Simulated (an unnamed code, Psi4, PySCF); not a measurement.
C5H11Al, singlet, geometry from GFN2-xTB (such geometries of metal compounds can be far from the true shape), atoms displaced at random by about 0.08 Å a coordinate. Base run: HF/STO-3G, gradient (PySCF).

Here is a job for PySCF.
```python
from pyscf import gto, scf

mol = gto.M(
    atom='''
Al   -0.24823418    0.15099669    0.67922416
C    -0.46843715    0.35161203    2.43406302
H    -1.02559963   -0.51494184    2.99642447
H    -1.08227182    1.24662989    2.96288039
H     0.49943738    0.26138231    2.97132034
C     1.16040009    1.05791366   -0.43786353
C     2.24656978    0.06422330   -0.99619959
H     1.95377436    1.60361816    0.22619863
H     0.99749192    1.44573036   -1.21120357
H     1.90966951   -0.92946712   -1.60783349
H     2.68897982   -0.72267984    0.08797377
H     3.23432710    0.43443804   -1.46969777
C    -1.64991160   -0.71416232   -0.46255739
C    -1.51481117   -0.80066727   -1.86552351
H    -2.61508685   -1.28394134   -0.12953446
H    -2.42096101   -1.45246182   -2.43283338
H    -0.76825542   -0.21067051   -2.37900666
''',
    basis='sto-3g',
    verbose=4,
)

mf = scf.RHF(mol)
mf.kernel()
g = mf.nuc_grad_method()
grad = g.kernel()
```

Programs used: unnamed code, Psi4, PySCF; a row that names a program was run with it.

The coordinate followed is y of atom 8.

The base run was repeated with changes; each row names its change, and settings that it needs were set with it.

| change | dE/dx (Eh/bohr) | net force (Eh/bohr) |
|---|---|---|
| base | -0.002270 | 0.000000 |
| conv_tol = 1e-6 | -0.002270 | 0.000000 |
| code = psi4 | -0.002282 | 0.000000 |
| density fitting = on; auxbasis_response = off | -0.002311 | 0.000811 |
| code = unnamed | -0.002270 | 0.000000 |
| conv_tol = 1e-11 | -0.002270 | 0.000000 |
| finite difference step (bohr) = 0.05; conv_tol = 1e-11 | -0.002274 | - |
| finite difference step (bohr) = 0.01; conv_tol = 1e-11 | -0.002270 | - |
| finite difference step (bohr) = 0.2; conv_tol = 1e-11 | -0.002333 | - |
| density fitting = on | -0.002282 | 0.000000 |
| conv_tol = 1e-4 | -0.002272 | 0.000000 |
| finite difference step (bohr) = 1e-3; conv_tol = 1e-11 | -0.002270 | - |

The net force is zero for an exact gradient.
